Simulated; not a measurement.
A set of 12 reactions (substitution), with CCSD(T)/CBS values in kJ/mol:

| reaction | ΔE |
| --- | --- |
| `CCC(C)C(C)C` + `C[N](C)[Hf]([OH])([Cl])[N](C)C` → `CC[O][Hf]([Cl])([N](C)C)[N](C)C` + `CCC(C)C` | 31.1 |
| `CCC(C)C#N` + `C=C(C)C(=O)O` → `C=C(C)C(=O)OC` + `CCCC#N` | 48.3 |
| `BC(=C)CI` + `O[SiH2]F` → `F[SiH2]OCI` + `BC=C` | 67.7 |
| `C[S][Ti]([Cl])([Cl])[Cl]` + `OB(O)F` → `COB(O)F` + `[SH][Ti]([Cl])([Cl])[Cl]` | 53.5 |
| `BC(F)Br` + H–F → `BC(F)F` + HBr | 49.2 |
| `CB[SiH2]CC` + `N=C[SeH]` → `C/N=C/[SeH]` + `CB[SiH2]C` | 6.0 |
| `C=NCC` + `[SiH3]S` → `C=NCS[SiH3]` + CH₄ | 3.4 |
| `C/C(F)=C\O` + H₂S → `C/C(S)=C/O` + H–F | -52.5 |
| `C[S][Ge][Cl]` + `OC(F)F` → `COC(F)F` + `[SH][Ge][Cl]` | 45.8 |
| `C[Si]N(C)C` + `OCS` → `COCS` + `CN(C)[SiH]` | 66.1 |
| `O[Si](O)(O)CF` + HBr → `FCBr` + `O[SiH](O)O` | 39.4 |
| `ClC1CCCCC1` + H–F → `FC1CCCCC1` + HCl | 21.2 |

Computed with an electronic-structure code on PBE0-D4/def2-TZVP structures; ΔE is electronic, products minus reactants. CCSD(T)/CBS adds triple-zeta CCSD(T) − MP2 to the extrapolated MP2 energy (def2 sets, frozen cores). This one scheme is used for every species. Double bonds are as drawn, so ΔE can hold a change between cis and trans. DFT in def2-TZVPP. B3LYP here is the variant with VWN-RPA as its local correlation; programs differ in this. def2 core potentials past Kr. For Br, Ge, Hf, I, Se, Ti outer-core shells are correlated without core-valence functions, which leaves a few kJ/mol of doubt a bond. Scalar relativity is left out up to krypton. Each species was taken in one conformer, which may not be the lowest. Close contacts that the SMILES don't draw, and that count in the energies: Br···B 2.28 Å in `BC(F)Br`.

Question: Give the mean, mean absolute and largest difference (level minus CCSD(T)/CBS, kJ/mol) for: PBE-D4, PBE0-D4, B3LYP-D4, B2PLYP, r2SCAN, PBE0, B3LYP, HF/def2-TZVPP, SCS-MP2/def2-TZVPP, CCSD/def2-TZVPP, CCSD(T)/def2-TZVPP, MP2/def2-QZVPP, SCS-MP2/def2-QZVPP, MP2/CBS(def2). (Best estimate.)

Answer: the program gave:
```
             level   mean  mean absolute  largest
            PBE-D4   -2.2            6.1     11.0
           PBE0-D4   -1.6            3.3      9.2
          B3LYP-D4   -5.6            8.1     15.2
            B2PLYP   -5.0            7.6     13.9
            r2SCAN   -3.4            6.1     16.2
              PBE0   -2.9            5.9     14.7
             B3LYP   -8.1           13.3     25.5
     HF/def2-TZVPP  -12.8           20.9    -58.0
SCS-MP2/def2-TZVPP   -2.6            3.3     -7.6
   CCSD/def2-TZVPP   -3.3            6.3    -15.5
CCSD(T)/def2-TZVPP   -2.1            3.7      7.8
    MP2/def2-QZVPP    2.8            6.8    -14.5
SCS-MP2/def2-QZVPP   -1.4            2.2     -5.5
     MP2/CBS(def2)    3.8            8.2    -17.6
```

The largest T1 diagnostic in the set is 0.026, for `[SH][Ti]([Cl])([Cl])[Cl]` (customary mark 0.02).

CCSD(T)/CBS is a level of theory with its own doubt, and the functionals carry their triple-zeta basis error, so these figures describe this set and don't rank the functionals.

Wall times of runs on species here (2 to 28 atoms): PBE-D4/def2-TZVPP single point (45 runs), 0.2 to 21 s each on 2 to 11 threads, plus one NVIDIA H100 GPU for 8 of the runs; PBE0-D4/def2-TZVPP single point (45 runs), 0.15 to 21 s each on 2 to 11 threads, plus one NVIDIA H100 GPU for 8 of the runs; CCSD(T)/def2-QZVPP single point (6 runs), 0.75 to 29 s each on 2 threads, plus one NVIDIA H100 GPU for one of the runs; MP2/def2-QZVPP single point (39 runs), 4.3 to 43 s each on 2 to 11 threads, plus one NVIDIA H100 GPU for 8 of the runs; CCSD(T)/def2-TZVPP single point (45 runs), 0.25 s to 8.6 min each on 2 to 11 threads, plus one NVIDIA H100 GPU for 10 of the runs; PBE0-D4/def2-TZVP vibrational analysis (29 runs), 1.2 s to 4.7 min each on 2 to 8 threads, plus one NVIDIA H100 GPU for 2 of the runs. They ran on various AMD EPYC, Arm Neoverse and Intel Xeon processors (where recorded). Some hosts and some GPUs were shared with other jobs. The program was a development build.
